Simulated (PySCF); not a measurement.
Compound: 3,5-difluoropyridine, C5H3F2N.
Bonds: F1–C2, C2–C3 (aromatic), C3–N4 (aromatic), N4–C5 (aromatic), C5–C6 (aromatic), C6–F7, C6–C8 (aromatic), C2–C8 (aromatic). Hydrogens: H9 on C3; H10 on C5; H11 on C8.

Level: wB97X-D/pcSseg-2 in PySCF, non-relativistic, on one gas-phase PBE0-D3(BJ)/def2-TZVP geometry that isn't relaxed in the solvent. The solvent is an IEF-PCM continuum (cavity from Bondi-type radii × 1.2). Only the electrostatic response of the medium enters.

Gas phase at wB97X-D/pcSseg-2: HOMO -9.51 eV, LUMO 0.41 eV, dipole 0.94 D.

Task: What does the continuum do to the energy, the frontier levels and the dipole at wB97X-D/pcSseg-2 in chloroform?

Result: 
```tsv
solvent	ε	E(solvent) − E(gas) (kJ/mol)	polarisation term (kJ/mol)	distortion of the solute (kJ/mol)	HOMO (eV)	LUMO (eV)	dipole (D)
chloroform	4.711	-12.92	-14.23	1.31	-9.39	0.53	1.28
```

Polarisation term: ½ Σ q·V over the induced surface charges. Distortion: the rise of the solute's own energy as its density leaves the gas-phase optimum.

The run took 62 s of wall time on an Arm Neoverse V1 with one thread, shared host with 32 logical CPUs at a one-minute load of 9.6, and the process peaked at 1.5 GiB of memory. This is the whole shielding run at wB97X-D/pcSseg-2 in chloroform, SCF included.

Note: wB97X-D ran without an empirical dispersion term, which enters the total energy and its gradient alone.
